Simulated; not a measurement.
Relaxation of [H8NSi3]+ (intended: bonds 8 H–Si, 3 N–Si; every atom displaced at random, sigma 0.20 A). Method: B3LYP (VWN5)/def2-TZVP, restricted.

Input:
```yaml
crystal:
  periodic: [false, false, false]
  atoms:
    - { symbol: Si, position_ang: [-1.5101, 0.9168, 0.0313] }
    - { symbol: N, position_ang: [-0.3756, -0.1018, -0.1594] }
    - { symbol: Si, position_ang: [0.0216, -1.5328, 0.066] }
    - { symbol: Si, position_ang: [1.358, 1.3371, 0.2119] }
    - { symbol: H, position_ang: [-1.9746, 1.1526, -1.1925] }
    - { symbol: H, position_ang: [-2.3885, 1.1279, 1.0145] }
    - { symbol: H, position_ang: [0.1481, -1.7504, -1.5355] }
    - { symbol: H, position_ang: [-1.6631, -1.9772, 0.2585] }
    - { symbol: H, position_ang: [1.0887, -2.2085, 0.8599] }
    - { symbol: H, position_ang: [1.989, 0.491, 1.499] }
    - { symbol: H, position_ang: [1.0197, 2.2988, -0.1084] }
    - { symbol: H, position_ang: [2.2868, 0.2466, -0.9452] }
basis:
  gaussian: { orbitals: def2-TZVP }
hamiltonian:
  xc: b3lyp5
total_charge: 1
magnetization:
  spin_polarized: false
relax:
  f_tol: 0.004
  max_steps: 150
  escape_saddle: false
```

Output:

```
[...]
the calculation of the forces begins
reference -25244.34811518 eV, -927.7126819993 hartree; 28, 28 occupied and 162, 162 virtual orbitals, 1290 factors
relax step  16: F+E_penalty+E_count = -25244.34779723 eV  Δ(F+E_penalty+E_count) = -2.666e-5 eV  max|allowed force component| = 2.667e-3 eV/Å  Δτ_max = 0.0074 Å  (22 SCF iters, accepted)
these checks for a lower state are left out or cut short: starts, cluster_reference, orbital_swaps, neighbouring_geometries, increment
integrals: 0.12 GiB planned
1290 factors; their error is unknown
mean field: 1.04 GiB planned
mean field evaluation 128: about -25244.3478 eV, gradient 1.2e-1 eV
mean field -25244.34785012 eV, -927.7126722582 hartree, gradient 1.4e-5 eV, S^2 0.000000; 0 other end points of the search recorded, 0 dependent functions left out
the calculation of the forces begins
reference -25244.34816728 eV, -927.7126839137 hartree; 28, 28 occupied and 162, 162 virtual orbitals, 1290 factors
relax step  17: F+E_penalty+E_count = -25244.34785012 eV  Δ(F+E_penalty+E_count) = -5.289e-5 eV  max|allowed force component| = 1.079e-2 eV/Å  Δτ_max = 0.0258 Å  (27 SCF iters, accepted)
these checks for a lower state are left out or cut short: starts, cluster_reference, orbital_swaps, neighbouring_geometries, increment
integrals: 0.12 GiB planned
1290 factors; their error is unknown
mean field: 1.03 GiB planned
mean field -25244.34788245 eV, -927.7126734466 hartree, gradient 1.4e-5 eV, S^2 0.000000; 0 other end points of the search recorded, 0 dependent functions left out
the calculation of the forces begins
reference -25244.34819911 eV, -927.7126850836 hartree; 28, 28 occupied and 162, 162 virtual orbitals, 1290 factors
relax step  18: F+E_penalty+E_count = -25244.34788245 eV  Δ(F+E_penalty+E_count) = -3.234e-5 eV  max|allowed force component| = 1.221e-2 eV/Å  Δτ_max = 0.0200 Å  (27 SCF iters, accepted)
these checks for a lower state are left out or cut short: starts, cluster_reference, orbital_swaps, neighbouring_geometries, increment
integrals: 0.12 GiB planned
1290 factors; their error is unknown
mean field: 1.03 GiB planned
mean field -25244.34791667 eV, -927.7126747040 hartree, gradient 1.4e-5 eV, S^2 0.000000; 0 other end points of the search recorded, 0 dependent functions left out
the calculation of the forces begins
reference -25244.34823278 eV, -927.7126863208 hartree; 28, 28 occupied and 162, 162 virtual orbitals, 1290 factors
relax step  19: F+E_penalty+E_count = -25244.34791667 eV  Δ(F+E_penalty+E_count) = -3.422e-5 eV  max|allowed force component| = 1.105e-2 eV/Å  Δτ_max = 0.0285 Å  (27 SCF iters, accepted)
these checks for a lower state are left out or cut short: starts, cluster_reference, orbital_swaps, neighbouring_geometries, increment
integrals: 0.12 GiB planned
1290 factors; their error is unknown
mean field: 1.04 GiB planned
mean field -25244.34791287 eV, -927.7126745644 hartree, gradient 1.3e-5 eV, S^2 0.000000; 0 other end points of the search recorded, 0 dependent functions left out
the calculation of the forces begins
reference -25244.34822882 eV, -927.7126861753 hartree; 28, 28 occupied and 162, 162 virtual orbitals, 1290 factors
relax step  20: F+E_penalty+E_count = -25244.34791287 eV  Δ(F+E_penalty+E_count) = +3.800e-6 eV  max|allowed force component| = 1.405e-2 eV/Å  Δτ_max = 0.0129 Å  (28 SCF iters, rejected (line search))
these checks for a lower state are left out or cut short: starts, cluster_reference, orbital_swaps, neighbouring_geometries, increment
integrals: 0.12 GiB planned
1290 factors; their error is unknown
mean field: 1.04 GiB planned
mean field -25244.34794126 eV, -927.7126756076 hartree, gradient 1.8e-5 eV, S^2 0.000000; 0 other end points of the search recorded, 0 dependent functions left out
the calculation of the forces begins
reference -25244.34825730 eV, -927.7126872219 hartree; 28, 28 occupied and 162, 162 virtual orbitals, 1290 factors
relax step  21: F+E_penalty+E_count = -25244.34794126 eV  Δ(F+E_penalty+E_count) = -2.459e-5 eV  max|allowed force component| = 7.481e-3 eV/Å  Δτ_max = 0.0063 Å  (22 SCF iters, accepted)
these checks for a lower state are left out or cut short: starts, cluster_reference, orbital_swaps, neighbouring_geometries, increment
integrals: 0.12 GiB planned
1290 factors; their error is unknown
mean field: 1.04 GiB planned
mean field evaluation 160: about -25244.2717 eV, gradient 4.5e-1 eV
mean field -25244.34795637 eV, -927.7126761629 hartree, gradient 1.3e-5 eV, S^2 0.000000; 0 other end points of the search recorded, 0 dependent functions left out
the calculation of the forces begins
reference -25244.34827222 eV, -927.7126877704 hartree; 28, 28 occupied and 162, 162 virtual orbitals, 1290 factors
relax step  22: F+E_penalty+E_count = -25244.34795637 eV  Δ(F+E_penalty+E_count) = -1.511e-5 eV  max|allowed force component| = 4.690e-3 eV/Å  Δτ_max = 0.0140 Å  (28 SCF iters, accepted)
these checks for a lower state are left out or cut short: starts, cluster_reference, orbital_swaps, neighbouring_geometries, increment
integrals: 0.12 GiB planned
1290 factors; their error is unknown
mean field: 1.04 GiB planned
mean field -25244.34796073 eV, -927.7126763232 hartree, gradient 1.5e-5 eV, S^2 0.000000; 0 other end points of the search recorded, 0 dependent functions left out
the calculation of the forces begins
reference -25244.34827653 eV, -927.7126879288 hartree; 28, 28 occupied and 162, 162 virtual orbitals, 1290 factors
relax step  23: F+E_penalty+E_count = -25244.34796073 eV  Δ(F+E_penalty+E_count) = -4.361e-6 eV  max|allowed force component| = 1.945e-3 eV/Å  Δτ_max = 0.0045 Å  (22 SCF iters, accepted)
these checks for a lower state are left out or cut short: starts, cluster_reference, orbital_swaps, neighbouring_geometries, increment
integrals: 0.12 GiB planned
1290 factors; their error is unknown
mean field: 1.04 GiB planned
mean field -25244.34796299 eV, -927.7126764061 hartree, gradient 2.5e-5 eV, S^2 0.000000; 0 other end points of the search recorded, 0 dependent functions left out
the calculation of the forces begins
reference -25244.34827873 eV, -927.7126880094 hartree; 28, 28 occupied and 162, 162 virtual orbitals, 1290 factors
relax step  24: F+E_penalty+E_count = -25244.34796299 eV  Δ(F+E_penalty+E_count) = -2.257e-6 eV  max|allowed force component| = 1.213e-3 eV/Å  Δτ_max = 0.0056 Å  (21 SCF iters, accepted)
these checks for a lower state are left out or cut short: starts, cluster_reference, orbital_swaps, neighbouring_geometries, increment
integrals: 0.12 GiB planned
1290 factors; their error is unknown
mean field: 1.04 GiB planned
mean field -25244.34796423 eV, -927.7126764519 hartree, gradient 1.4e-5 eV, S^2 0.000000; 0 other end points of the search recorded, 0 dependent functions left out
the calculation of the forces begins
reference -25244.34827993 eV, -927.7126880535 hartree; 28, 28 occupied and 162, 162 virtual orbitals, 1290 factors
relax step  25: F+E_penalty+E_count = -25244.34796423 eV  Δ(F+E_penalty+E_count) = -1.247e-6 eV  max|allowed force component| = 1.329e-3 eV/Å  Δτ_max = 0.0045 Å  (22 SCF iters, accepted)
integrals: 0.12 GiB planned
1290 factors; their error is unknown
mean field: 1.04 GiB planned
mean field evaluation 192: about -25244.2721 eV, gradient 2.7e-1 eV
mean field -25244.34796423 eV, -927.7126764519 hartree, gradient 1.4e-5 eV, S^2 0.000000; 1 other end points of the search recorded, 0 dependent functions left out
the calculation of the forces begins
reference -25244.34827993 eV, -927.7126880535 hartree; 28, 28 occupied and 162, 162 virtual orbitals, 1290 factors
Total energy: -25244.34827993 eV, -927.7126880535 hartree
Atom 0 at    -1.603335     0.928358     0.014843 Å, force     0.000183     0.000370     0.001329 eV/Å
Atom 1 at    -0.183734     0.106310     0.001725 Å, force     0.000404    -0.000342    -0.000176 eV/Å
Atom 2 at    -0.128427    -1.714162     0.139590 Å, force     0.000691     0.000568    -0.000096 eV/Å
Atom 3 at     1.420550     0.965959    -0.151663 Å, force    -0.000058    -0.000659    -0.000258 eV/Å
Atom 4 at    -1.595112     2.389657    -0.098753 Å, force    -0.000055     0.000363    -0.000451 eV/Å
Atom 5 at    -2.864954     0.192973     0.140701 Å, force    -0.000676    -0.000503    -0.000468 eV/Å
Atom 6 at     0.521411    -2.196971    -1.089361 Å, force    -0.000218    -0.000011     0.000434 eV/Å
Atom 7 at    -1.536126    -2.137748     0.249713 Å, force     0.000613     0.000370    -0.000193 eV/Å
Atom 8 at     0.655388    -2.008330     1.349899 Å, force    -0.000185     0.000376    -0.000462 eV/Å
Atom 9 at     2.179559     0.634270     1.064739 Å, force    -0.000489     0.000005    -0.000475 eV/Å
Atom 10 at     1.085240     2.398331    -0.246937 Å, force     0.000448    -0.000850     0.000034 eV/Å
Atom 11 at     2.049540     0.441452    -1.374396 Å, force    -0.000658     0.000312     0.000782 eV/Å
Dipole moment:    -0.614380     0.355726     0.005627 e Å
```

Vibrations at the relaxed geometry, end of the output:

```
Atom 4 at    -1.595112     2.389657    -0.098753 Å, force    -0.000047     0.000369    -0.000464 eV/Å
Atom 5 at    -2.864954     0.192973     0.140701 Å, force    -0.000677    -0.000514    -0.000467 eV/Å
Atom 6 at     0.521411    -2.196971    -1.089361 Å, force    -0.000191    -0.000007     0.000435 eV/Å
Atom 7 at    -1.536126    -2.137748     0.249713 Å, force     0.000646     0.000345    -0.000145 eV/Å
Atom 8 at     0.655388    -2.008330     1.349899 Å, force    -0.000109     0.000411    -0.000497 eV/Å
Atom 9 at     2.179559     0.634270     1.064739 Å, force    -0.000500    -0.000080    -0.000467 eV/Å
Atom 10 at     1.085240     2.398331    -0.246937 Å, force     0.000459    -0.000820     0.000025 eV/Å
Atom 11 at     2.049540     0.441452    -1.374396 Å, force    -0.000706     0.000253     0.000802 eV/Å
Dipole moment:    -0.614373     0.355728     0.005625 e Å
Vibrations: 38.77 123.33 184.34 210.41 240.74 293.06 452.21 612.25 631.01 664.07 672.09 702.98 730.17 853.01 939.67 942.15 943.77 947.08 952.99 961.88 981.51 1122.16 2266.03 2268.15 2289.60 2293.58 2296.36 2300.80 2301.21 2353.17 cm⁻¹, zero-point energy 2.018992 eV
```

Outcome: the intended bonds are there; minimum. Bonds are judged by distance (1.2 times the sum of covalent radii, 1.32 for bridging hydrogen, 1.5 where pieces are held stiffly; atoms across a flat four-ring of two O, N, S or halogen bridges, and doubly bridged s-block atoms, are not joined).
